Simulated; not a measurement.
Consider the ligand exchange at a B–Se bond: `C[Se]BCl` + `OC(F)(F)F` → `FC(F)(F)OBCl` + `C[SeH]`.

Program: an electronic-structure code. Geometries: PBE0-D4/def2-TZVP. ΔE: electronic, gas phase. CCSD(T)/CBS is the MP2 limit (def2-TZVPP, def2-QZVPP) plus CCSD(T) − MP2 in def2-TZVPP, frozen cores. For Se outer-core shells are correlated without core-valence functions, which leaves a few kJ/mol of doubt a bond. Scalar relativity is left out up to krypton. Each species was taken in one conformer, which may not be the lowest.

```csv
species,CCSD/def2-TZVPP energy (Eh)
`C[Se]BCl`,-2925.09933
`OC(F)(F)F`,-412.97816
`FC(F)(F)OBCl`,-897.55751
`C[SeH]`,-2440.53519
```

(1) Work out ΔE.

Largest T1 diagnostic among the species: 0.012.

## Answers

(1) ΔE = (-897.55751) + (-2440.53519) − (-2925.09933) − (-412.97816) = -0.01521 Eh = -39.9 kJ/mol. CCSD(T)/CBS gives -32.3 kJ/mol.

From PBE to PBE0 (25 % exact exchange), in def2-TZVPP and without D4, ΔE moves by −4.1 kJ/mol. In def2-TZVPP, CCSD(T) changes the Hartree–Fock value by +22.3 kJ/mol (the triples alone add +4.1 kJ/mol) and MP2 changes it by +29.1 kJ/mol.

Wall-clock times of runs on species here (6 to 8 atoms): PBE0-D4/def2-TZVPP single point (4 runs), 1.5 to 3.9 s each; PBE0-D4/def2-TZVP vibrational analysis (3 runs), 43 to 91 s each. They ran on 2 to 4 threads of AMD EPYC 7R13 or Arm Neoverse V1 (where recorded). Some hosts were shared with other jobs. The program was a development build.
